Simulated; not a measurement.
`BN1B[SiH2]1` + `[CH3][Zn][F]` → `[BH2][Zn][F]` + `CN1B[SiH2]1`  (redistribution)

Isolated molecules relaxed with PBE0-D4/def2-TZVP; ΔE leaves out vibrations. CBS: MP2 limit from def2 TZ/QZ plus the TZ coupled-cluster correction, frozen cores. Functionals use def2-TZVPP. Scalar relativity is left out up to krypton.

**Question.** Is it downhill or uphill in electronic energy at CCSD(T)/CBS, and by how much? (Best estimate.)

**Answer.** The calculation gave: Uphill: ΔE = +36.7 kcal/mol.

**Question.** What do these levels give: r2SCANh-D4, r2SCAN0-D4, CAM-B3LYP, MP2/def2-TZVPP, HF/def2-QZVPP, MP2/CBS(def2)? (Estimate.)

**Answer.** The program gave: r2SCANh-D4 36.4, r2SCAN0-D4 36.8, CAM-B3LYP 36.5, MP2/def2-TZVPP 38.7, HF/def2-QZVPP 37.7, MP2/CBS(def2) 38.9 kcal/mol.

Largest T1 diagnostic among the species: 0.016.

From BLYP to BHLYP (50 % exact exchange), in def2-TZVPP and without D4, ΔE moves by +2.0 kcal/mol. At CCSD(T), def2-SVP lies −2.7 kcal/mol from the extrapolated value and def2-TZVPP −0.2 kcal/mol. Leaving LDA and LC-ωPBE aside and taking each functional with its dispersion term where it has one, the values, not all of them listed here, spread over 3.8 kcal/mol, from revPBE-D4 to BHLYP-D4. LDA lies +0.9 kcal/mol from PBE without D4.

Wall-clock times of runs on species here (5 to 10 atoms): revPBE-D4/def2-TZVPP single point (4 runs), 0.65 to 2.7 s each; PBE0-D4/def2-TZVP vibrational analysis (4 runs), 15 s to 1.9 min each. They ran on 2 to 4 threads of Arm Neoverse V2 or Intel Xeon 6975P-C. The hosts were shared with other jobs. The program was a development build.
